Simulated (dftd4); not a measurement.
C₂H₉BS, charge -1, doublet, at the geometry of the source list (a state made from the parent by changing its charge; the spin is typed, not shown lowest); D4 for pbe0 (dftd4).

The dftd4 input:
```
$ dftd4 mol.xyz --func pbe0 --charge -1 --json dftd4.json --noedisp --property

# file mol.xyz
13

B      1.34730000     0.34640000     1.03610000
H      1.99600000    -0.59890000     1.33940000
H      1.67340000     0.85920000     0.01360000
H      1.16240000     1.10420000     1.92870000
C     -0.10590000    -1.39340000    -0.81770000
S     -0.43980000    -0.40620000     0.67400000
C     -1.26640000     1.00750000    -0.12020000
H      0.46300000    -0.79850000    -1.52590000
H     -1.04480000    -1.72520000    -1.24930000
H      0.48310000    -2.24900000    -0.50420000
H     -0.61780000     1.42270000    -0.88580000
H     -1.43840000     1.74880000     0.65330000
H     -2.21200000     0.68250000    -0.54200000
```

Output, abridged:

```
                    ____  _____ _____     ____  _  _
      -------------|  _ \|  ___|_   _|---|  _ \| || |------------
     |             | | | | |_    | | ___ | | | | || |_           |
     |             | |_| |  _|   | ||___|| |_| |__   _|          |
     |             |____/|_|     |_|     |____/   |_|            |
     |             ===================================           |
     |            E. Caldeweyher, S. Ehlert & S. Grimme          |
     |          Mulliken Center for Theoretical Chemistry        |
     |                    University of Bonn                     |
      -----------------------------------------------------------

Rational (Becke-Johnson) damping: pbe0-D4-ATM
---------------------
  s6         1.0000
  s8         1.2007
  s9         1.0000
  a1         0.4009
  a2         5.0293
 alp        16.0000
--------------------

Atomic data, radii in Ångström:
------------------------------------------------------
   Z          R(cov)      r4/r2   hardness         EN
------------------------------------------------------
   5 B        1.0267     1.9286     0.3395     2.0400
   1 H        0.4267     1.0622     0.4726     2.2000
   6 C        1.0000     1.6431     0.4220     2.5500
  16 S        1.3600     2.1385     0.3892     2.5800
------------------------------------------------------

Atomic reference systems (in atomic units):
----------------------------------------------------------------------------
   Z        #      CN     q+Z       C6(AA)   #      CN     q+Z       C6(AA)
----------------------------------------------------------------------------
   5 B      1  0.0000  5.0000     108.2943   2  0.9302  4.8954      83.5174
            3  1.8632  4.7985      66.2710   4  2.7915  4.7178      46.1170
            5  4.4133  4.6596      44.5254
   1 H      1  0.0000  1.0000       7.6362   2  0.8942  1.0000       3.0374
   6 C      1  0.0000  6.0000      49.3833   2  0.9189  5.8288      52.1688
            3  1.9079  5.8579      35.6972   4  2.8312  5.7775      35.8445
            5  3.7487  5.7435      28.6317   6  2.9183  5.8956      32.2504
            7  0.8556  6.2103      25.6194
  16 S      1  0.0000 16.0000     134.5983   2  0.9220 15.8373     145.7512
            3  1.8445 15.7622     148.5324
----------------------------------------------------------------------------

Atomic properties (in atomic units):
----------------------------------------------------------------------------
     #    Z              CN          q      C6(AA)        C8(AA)   alpha(0)
----------------------------------------------------------------------------
     1    5 B        3.6718    -0.4566     50.2669     2002.9551    11.3577
     2    1 H        0.9331     0.0221      2.7005       32.6441     2.5694
     3    1 H        0.9316     0.0328      2.5455       30.7712     2.4947
     4    1 H        0.9333     0.0212      2.7132       32.7977     2.5755
     5    6 C        3.7442    -0.2970     29.8539      863.4272     7.8874
     6   16 S        2.8127    -0.2089    147.2693     7214.8988    20.4607
     7    6 C        3.7442    -0.2971     29.8575      863.5322     7.8879
     8    1 H        0.9251     0.0421      2.4205       29.2599     2.4330
     9    1 H        0.9252     0.0216      2.7093       32.7505     2.5740
    10    1 H        0.9253     0.0281      2.6129       31.5859     2.5278
    11    1 H        0.9251     0.0420      2.4226       29.2857     2.4340
    12    1 H        0.9253     0.0282      2.6126       31.5822     2.5277
    13    1 H        0.9252     0.0215      2.7102       32.7623     2.5745
----------------------------------------------------------------------------

Molecular properties (in atomic units):
----------------------------------------
 molecular C6                1989.7818
 molecular C8               56907.9289
----------------------------------------

Dispersion energy:      -9.4021350986688E-03 Eh

[Info] JSON dump of results written to 'dftd4.json'
```
